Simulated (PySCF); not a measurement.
Hf(C5H4F)Cl3, C5H4Cl3FHf (singlet state).
Bonds: Hf1–C2, Hf1–C4, Hf1–C5, Hf1–C6, Hf1–C7, Hf1–Cl12, Hf1–Cl13, Hf1–Cl14, C2–F3, C2–C4, C2–C7, C4–C5, C5–C6, C6–C7. Hydrogens: H8 on C4; H9 on C5; H10 on C6; H11 on C7.

The closed-shell ground state was solved at several levels (PySCF, density fitting, gas phase). Geometry: PBE0-D3(BJ)/def2-SVP; no solvent, vibrations or thermal averaging. Atoms past krypton carry effective core potentials; spin–orbit coupling is left out.

```
                          level  basis functions  total energy (Eh)  HOMO (eV)  LUMO (eV)  gap (eV)  dipole (D)
                B3LYP/def2-SVPD              271         -1721.0987      -7.75      -2.18      5.57        4.09
PBE0/pcSseg-1 (def2-TZVP on Hf)              234         -1720.8055      -8.00      -1.92      6.08        4.17
```

Question: Estimate the row for B3LYP/pcSseg-1 (def2-TZVP on Hf), a basis of 234 functions; the other rows only guide the guess.

Answer: Total energy -1721.6507 Eh, HOMO -7.72 eV, LUMO -2.08 eV, gap 5.64 eV, dipole 4.07 D.

Question: Over all these levels, which gives the widest orbital gap and which the narrowest?

Answer: PBE0/pcSseg-1 (def2-TZVP on Hf) (global hybrid, 25 % exact exchange) has the widest, 6.08 eV, and B3LYP/def2-SVPD (global hybrid, 20 % exact exchange) the narrowest, 5.57 eV. Functional and basis both differ between the two, so the spread mixes both effects.

Question: How far do the dipole and the HOMO energy spread over the levels?

Answer: The dipole runs from 4.07 to 4.17 D (mean 4.11 D) and the HOMO from -8.00 to -7.72 eV.

Wall time of the runs with 14 atoms in the input: B3LYP/pcSseg-1 Hf:def2-TZVP NMR shielding, 81 s; PBE0/pcSseg-1 Hf:def2-TZVP NMR shielding, 1.7 min; TDDFT B3LYP/def2-SVPD, 12 min. They ran on one thread of AMD EPYC. Each time covers all that its run computed. The hosts were shared, so the times are rough.
